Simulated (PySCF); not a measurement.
C9H8 (charge +1 and doublet state).
Cartesian coordinates in Å at the GFN2-xTB level; atoms count from 1:
```xyz
17
C9H8 angstrom
C      1.0316    2.5297    0.7527
C      0.6101    1.4360    0.4620
C      0.1472    0.1545    0.1209
C      1.0960   -0.8329   -0.1458
C      2.4545   -0.6136   -0.0891
C      3.6580   -0.4551   -0.0483
C     -1.2729   -0.1089    0.0546
C     -2.1507    0.8948    0.3235
C     -1.7581   -1.4699   -0.3074
H      1.3903    3.4865    1.0074
H      0.7817   -1.8336   -0.4154
H      4.7030   -0.3196   -0.0142
H     -3.2145    0.7283    0.2806
H     -1.8211    1.8865    0.5879
H     -2.8437   -1.4945   -0.3118
H     -1.4103   -1.7611   -1.2988
H     -1.4081   -2.2151    0.4070
```

The hyperfine couplings belong to this conformer and change with its torsions.

Identity: `C#C/C(=C\[C]=[CH+])C(=C)C` [radical] (charge +1).

Computed, not measured: UKS B3LYP, pcH-1 on C H, non-relativistic, mean-field spin-orbit, GIAO (PySCF 2.14.0). Geometry: GFN2-xTB, one conformer, isolated ion. A GFN2-xTB geometry isn't a minimum of the functional, and hyperfine couplings can be far from their values at a DFT geometry, by a factor of two or more for some ions and for spin on atoms past the first row. No stability test was run, so a lower SCF solution isn't excluded.

Task: Break the g tensor into its mass correction, gauge correction and orbital-Zeeman/spin–orbit terms.

Result: 
```json
{"Δg (ppm)": "relativistic mass correction", "1": "-139", "2": "-139", "3": "-139"}
{"Δg (ppm)": "gauge correction", "1": "-2", "2": "29", "3": "33"}
{"Δg (ppm)": "orbital Zeeman/spin–orbit", "1": "9", "2": "1046", "3": "1580"}
{"Δg (ppm)": "total", "1": "-131", "2": "937", "3": "1474"}
```

So g = 2.00219, 2.00326, 2.00379 and g_iso = 2.00308; the tensor is rhombic: the two nearest values differ by 33 % of g3 − g1. Axes: g2 points within 4° of the C4–H11 bond.

Task: What effective moment and Curie constant follow for a powder?

Result: With the mean of g² = 4.0123 and S(S+1) = 0.75: μ_eff = √(⟨g²⟩S(S+1)) = 1.735 μB and χT = 0.12505·⟨g²⟩·S(S+1) = 0.376 cm³ K/mol (cgs; spin-Hamiltonian part alone).

Task: What are the electron Larmor frequencies g μB B/h along the three axes at 330 mT?

Result: 9.2476, 9.2526, 9.2550 GHz for g1, g2 and g3, a range of 7.4 MHz.

Task: At 9.32 GHz, how far is the centre of the isotropic spectrum from where a free electron (g = 2.002319) resonates?

Result: B = hν/(g μB) with μB/h = 13.99624 MHz/mT gives 332.56 mT for the free electron and 332.43 mT at g_iso, 0.13 mT lower.

Task: In a frozen sample, at which fields do the three g values resonate at 9.5, 34, 94 and 263 GHz (hyperfine left aside), and which band first spreads them over more than twice a line width of 0.5 mT?

Result: 
```json
{"band": "X", "GHz": "9.5", "B(g3) mT": "338.73", "B(g2) mT": "338.83", "B(g1) mT": "339.01", "spread mT": "0.27"}
{"band": "Q", "GHz": "34.0", "B(g3) mT": "1212.31", "B(g2) mT": "1212.64", "B(g1) mT": "1213.28", "spread mT": "0.97"}
{"band": "W", "GHz": "94.0", "B(g3) mT": "3351.69", "B(g2) mT": "3352.59", "B(g1) mT": "3354.37", "spread mT": "2.69"}
{"band": "J", "GHz": "263.0", "B(g3) mT": "9377.59", "B(g2) mT": "9380.11", "B(g1) mT": "9385.11", "spread mT": "7.52"}
```

The spread grows in proportion to the frequency. W band is the first where it exceeds 1.0 mT.

The Mulliken spin populations are largest on C6 (+0.37), C8 (+0.33), C4 (+0.30) and C1 (+0.11). Three atoms exceed +0.15. The positive populations add up to 1.19 and the negative ones to -0.19, together 2S = 1.

The HOMO–LUMO gaps are 4.05 eV among the α and 2.32 eV among the β orbitals.

The run took 3.8 min (with the writing of density and orbital grids) on an Intel Xeon at 2.50 GHz with one thread, shared host with 64 logical CPUs at a one-minute load of 62, and the process peaked at 1.1 GiB of memory.

The SMILES draws the unpaired electron on C5; the largest computed Mulliken spin population is on C6 (0.37 against -0.09).
